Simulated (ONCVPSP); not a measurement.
nobelium: ONCV pseudisation with Wu-Cohen, scalar-relativistic reference atom.

ONCVPSP 4.0.1 input, shortened (lines: element, Z, core and valence counts, functional; n l f; lmax; l rc ep ncon nbas qcut; lloc lpopt rc5 dvloc0; l nproj debl; icmod fcfact rcfact), Wu-Cohen, scalar-relativistic:

```
  No 102.00   12    6  -118130      upf
    1    0    2.00
    2    0    2.00
    2    1    6.00
    3    0    2.00
    3    1    6.00
    3    2   10.00
    4    0    2.00
    4    1    6.00
    4    2   10.00
    4    3   14.00
    5    0    2.00
    5    1    6.00
    5    2   10.00
    5    3   14.00
    6    0    2.00
    6    1    6.00
    7    0    1.50
    7    1    0.50
    3
    0    1.90    0.00    4    8    5.40
    1    2.65    0.00    5   10    6.00
    2    0.90    0.00    3    8   17.00
    3    0.90    0.00    4    7   14.20
    3    5    0.90    0.00
    0    2    2.80
    1    2    3.50
    2    2    0.80
    3    0    0.40
    3    4.75    1.05
```

In the d channel the program set the typed energies aside and used -5.423, 0.250 Ha.

Poles of the logarithmic derivatives, all-electron (AE) and pseudo (PS). s: poles at -2.1 (AE) and -2.1, 4.7 (PS) Ha. p: poles at -0.9, 2.6 (AE) and -0.9, 2.6 (PS) Ha. d: poles at -1.2 (AE) and -1.2 (PS) Ha. f: poles at no energy (AE) and no energy (PS) Ha. Test radii: s 1.93, p 2.69, d 0.92, f 0.92 bohr.

* Cutoffs needed: 97 Ha and 215 Ha (the cutoffs (Ha) at which the residual kinetic energy of the hardest occupied pseudo-wave falls to 1 and 0.1 mHa per electron)
* Ghost test: ghosts flagged at negative energy: s at -441.6 eV, p at -194.8 eV; GHOST(+) flags only above 600 eV; a true bound ghost makes a file unfit for plane-wave use
* Configuration tests: 1 of 4 tests not solved or not reliable
* rms error of d²Exc/dni dnj: 2.96 mHa without and 2.31 mHa with the model core

The ONCVPSP run behind this took 7.6 s on one thread (processor not recorded).
